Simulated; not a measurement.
Mg III, 10 electrons, occupied as [Ne].

Calculated with a radial shooting solver on a logarithmic mesh with Libxc functionals: scalar-relativistic Kohn-Sham, PBE, spin-polarised, spherical densities, finite nucleus; Fermi nuclear charge, rms radius 3.057 fm.

Energy parts (hartree):
| part | energy |
|---|---|
| total | -199.43505 |
| kinetic | 199.69139 |
| electron-nucleus | -471.07931 |
| Hartree | 87.90589 |
| exchange-correlation | -15.95303 |

Orbitals (lengths in bohr, moments of r in powers of bohr; <r^-3> diverges for s and p1/2):
[
 {"orbital": "1s", "occ.": "2", "eigenvalue (hartree)": "-47.04683", "<r^-3>": "-", "<1/r>": "11.63"},
 {"orbital": "2s", "occ.": "2", "eigenvalue (hartree)": "-3.67377", "<r^-3>": "-", "<1/r>": "2.105"},
 {"orbital": "2p", "occ.": "6", "eigenvalue (hartree)": "-2.45138", "<r^-3>": "25.78", "<1/r>": "1.965"}
]

The highest occupied level is 2p at -66.705 eV. The electron density at the nucleus is 1160 e/bohr^3 (large components only). The density falls to 0.001 e/bohr^3 at r = 2.21 bohr. Summed over all electrons, <r^2> = 4.797 bohr^2, which gives a Langevin (diamagnetic) susceptibility term of -3.8 x 10^-6 cm^3/mol. For comparison, the ionisation energy in NIST's Atomic Spectra Database is 80.144 eV (measured). In exact Kohn-Sham theory the highest level is minus the ionisation energy, but local and semilocal functionals leave it too shallow, through self-interaction and a potential that decays too fast; potentials with the right tail come closer.

Run time: the calculation behind this took 0.13 s of wall time on one thread (processor not recorded).
